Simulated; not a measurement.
Values are calculated unless marked as measured or tabulated.
Excited configurations of Bh7+: one electron is placed in a higher orbital outside [Rn] 5f13. The ground configuration is [Rn] 5f14. Code: a radial shooting solver on a logarithmic mesh with Libxc functionals. Model: Dirac Kohn-Sham, PBE, spin-unpolarised, spherical densities, point nucleus; open shells fill j = l - 1/2 first. Excitation = E - E(ground); binding = E(ion) - E, where the ion is the core of charge +8; n* = 8/sqrt(2 binding) in atomic units. These energies are relativistic, and a one-electron ion of charge +8 with no core already has n* below n in this formula (Dirac formula, point nucleus: 6d3/2 5.999, 6f5/2 6.000, 7s1/2 6.998, 7p1/2 6.998, 7d3/2 6.999, 7f5/2 7.000). The quantum defect is therefore taken as that value minus n*, so that it holds no relativistic shift of the bare ion.

| outer orbital | excitation (eV) | binding (eV) | quantum defect | eigenvalue (eV) | <r> (bohr) |
|---|---|---|---|---|---|
| 6d3/2 | 39.893 | 91.437 | 2.913 | -84.356 | 1.582 |
| 6f5/2 | 77.965 | 53.364 | 1.960 | -48.685 | 2.367 |
| 7s1/2 | 49.310 | 82.020 | 3.740 | -76.716 | 2.085 |
| 7p1/2 | 59.883 | 71.447 | 3.507 | -66.622 | 2.274 |
| 7d3/2 | 81.896 | 49.433 | 2.802 | -46.225 | 3.059 |
| 7f5/2 | 97.138 | 34.192 | 1.953 | -31.946 | 4.135 |

The Delta-SCF ionisation energy is 131.33 eV (NIST Atomic Spectra Database: 134 eV, theoretical). Self-interaction in the functional shifts the binding energies and quantum defects, so they are the method's values and not measured ones. Spin polarisation and multiplet splitting are left out, so open shells lie too high by an amount that depends on their filling.

Beside tabulated values, note that spin-unpolarised runs miss the spin-polarisation part of the exchange energy of open shells.

Time and hardware: 8 timed runs behind this took 0.19 to 0.23 s of wall time each (median 0.21 s), on one thread (processor not recorded).
